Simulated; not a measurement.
Results of a calculation; reference values are marked as such.
Ta IV, configuration [Xe] 4f14 5d2. Code: a radial shooting solver on a logarithmic mesh with Libxc functionals. Model: Dirac Kohn-Sham, PBEsol, spin-unpolarised, spherical densities, finite nucleus; open shells are shared between the two j in proportion to 2j + 1; Fermi nuclear charge, rms radius 5.3507 fm.

Normalised radial functions P(r) = r R(r) (large component), r in bohr:

```
   r/bohr * 5p3/2 (the largest magnitude, 0.991, reaches the edge; | marks zero)
0.0006863                             *
0.0009154                             *
 0.001221                             *
 0.001628                             *
 0.002189                             *
  0.00292                             *
 0.003895                             *
 0.005195                             |*
 0.006928                             |*
 0.009241                             |*
  0.01242                             | *
  0.01657                             |  *
   0.0221                             |    *
  0.02948                             |     *
  0.03932                             |      *
  0.05244                             |     *
   0.0705                             |  *
  0.09403                          *  |
   0.1254                     *       |
   0.1673                    *        |
   0.2231                          *  |
   0.2976                             |        *
   0.3969                             |             *
   0.5336                             |     *
   0.7117                  *          |
   0.9492    *                        |
    1.266  *                          |
    1.689          *                  |
    2.252                    *        |
    3.028                          *  |
    4.038                             *
    5.386                             *
```

5p3/2: eigenvalue -64.624 eV, 3 radial nodes at r = 0.0827, 0.239, 0.596 bohr, <r> = 1.31 bohr, 90 % of the charge inside 1.91 bohr.

Cost: the run behind this took 0.23 s of wall time on one thread (processor not recorded).
